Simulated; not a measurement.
Consider the ligand exchange at the Si–C bond: `FC(F)[SiH2][SiH3]` + `[NH2][AlH2]` → `[AlH2][NH][SiH2][SiH3]` + difluoromethane.

Calculated with an electronic-structure code (gas phase, PBE0-D4/def2-TZVP geometries, no zero-point term in ΔE). CBS: MP2 limit from def2 TZ/QZ plus the TZ coupled-cluster correction, frozen cores. This one scheme is used for every species. DFT in def2-TZVPP. B3LYP here is the variant with VWN-RPA as its local correlation; programs differ in this. One conformer a species, not always the lowest.

`FC(F)[SiH2][SiH3]`:

```xyz
11

F     1.059   -0.411   -1.963
C     1.516    0.137   -0.797
F     1.431    1.495   -0.927
Si    0.430   -0.454    0.679
Si   -1.791    0.179    0.314
H     2.580   -0.115   -0.715
H     0.994    0.166    1.908
H     0.585   -1.930    0.768
H    -2.295   -0.438   -0.939
H    -1.887    1.658    0.217
H    -2.622   -0.288    1.456
```

`[NH2][AlH2]`:

Z-matrix (Å, degrees):
```
N
Al 1 1.766
H 1 1.007 2 124.9
H 1 1.007 2 124.9 3 180.0
H 2 1.583 1 117.9 3 -180.0
H 2 1.583 1 117.9 3 0.0
```

`[AlH2][NH][SiH2][SiH3]`:

Cartesian coordinates in Å:
```
Al -0.626 -0.707 2.468
N 0.436 -0.317 1.090
Si 0.239 -0.697 -0.588
Si 0.135 1.233 -1.915
H -1.938 -1.539 2.178
H -0.185 -0.189 3.898
H 1.267 0.221 1.303
H -1.030 -1.464 -0.715
H 1.347 -1.558 -1.100
H 0.047 0.893 -3.363
H 1.356 2.063 -1.707
H -1.048 2.060 -1.549
```

`FCF`:

Z-matrix (Å, degrees):
```
C
F 1 1.351
F 1 1.351 2 108.6
H 1 1.093 2 108.8 3 118.2
H 1 1.094 2 108.8 3 -118.2
```

```csv
level,ΔE (kcal/mol),difference from CCSD(T)/CBS
PBE-D4,-16.2,2.9
r2SCAN-D4,-17.7,1.4
B3LYP-D4,-18.3,0.8
ωB97X-V,-17.8,1.3
B2PLYP,-19.0,0.1
PBE,-15.8,3.3
PBE0,-17.7,1.4
HF/def2-TZVPP,-22.1,-3.0
MP2/def2-TZVPP,-21.0,-1.9
CCSD/def2-TZVPP,-20.0,-0.9
CCSD(T)/def2-TZVPP,-19.8,-0.7
MP2/def2-QZVPP,-20.7,-1.6
SCS-MP2/def2-QZVPP,-20.6,-1.5
HF/CBS(def2),-22.3,-3.2
MP2/CBS(def2),-20.3,-1.2
CCSD/CBS(def2),-19.4,-0.3
CCSD(T)/CBS,-19.1,0
```

Largest T1 diagnostic among the species: 0.013.

From PBE to PBE0 (25 % exact exchange), in def2-TZVPP and without D4, ΔE moves by −2.0 kcal/mol. In def2-TZVPP, CCSD(T) changes the Hartree–Fock value by +2.3 kcal/mol (the triples alone add +0.3 kcal/mol) and MP2 changes it by +1.1 kcal/mol.

CCSD(T)/CBS has its own doubt, a few kJ/mol and more with outer-core shells, so smaller differences from it don't rank the levels.

Wall-clock times of runs on species here (5 to 12 atoms): PBE-D4/def2-TZVPP single point (4 runs), 0.5 to 2.8 s each on 2 to 4 threads; B3LYP-D4/def2-TZVPP single point (4 runs), 0.65 to 5.5 s each on 2 to 4 threads; wB97X-V/def2-TZVPP single point (4 runs), 1.4 to 9.5 s each on 2 to 4 threads; PBE0-D4/def2-TZVP relaxation (4 runs), 2.4 to 31 s each on 2 to 4 threads; PBE0-D4/def2-TZVP vibrational analysis (2 runs), 7 to 46 s each on 2 threads; CCSD(T)/def2-TZVPP single point (4 runs), 2.5 s to 2.9 min each on 2 to 4 threads. The processor was Arm Neoverse V1 (where recorded). Some hosts were shared, so the times are rough. The program was a development build.
